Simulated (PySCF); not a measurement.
## Ionisation energy of Rf⁶³⁺ by level of theory

Rf⁶³⁺ [Kr] 4d5 [4d3/2^4 4d5/2^1, M_J = 5/2] → Rf⁶⁴⁺ [Kr] 4d4 [4d3/2^4, M_J = 0], as a difference of total energies. Calculation: PySCF 2.14, in an uncontracted even-tempered set (15 s from 12 bohr⁻², ratio 2.8; 14 p from 15 bohr⁻², ratio 2.8; 9 d from 15 bohr⁻², ratio 2.8; 3 f from 58 bohr⁻², ratio 3); the two-component X2C-1e Hamiltonian. Correlated levels: [Ar] 3d10 frozen; the 88 highest virtual spinors dropped. "Screened" scales the spin-orbit matrix elements by Boettger's factors to mimic the two-electron term; Breit and QED terms are absent.

```csv
method,ionisation energy (eV)
GHF (spin-free),4348.5
GMP2 (spin-free),4348.3
GHF (screened spin-orbit),4285.2
GMP2 (screened spin-orbit),4284.9
```

Breit and QED terms and the two-electron picture change are absent.

The spin-free rows relax to the high-spin LS determinant and lack the spin-orbit shift.

The labels give the starting determinants; with spin-orbit coupling the two ends relaxed to ⟨J²⟩ = 8.75, ⟨L²⟩ = 7.58, ⟨S²⟩ = 2.87 and ⟨J²⟩ = 0.00, ⟨L²⟩ = 2.81, ⟨S²⟩ = 2.81.

For comparison: 4287 ± 19 eV (theoretical estimate listed by NIST; NIST Atomic Spectra Database, ionization energies).
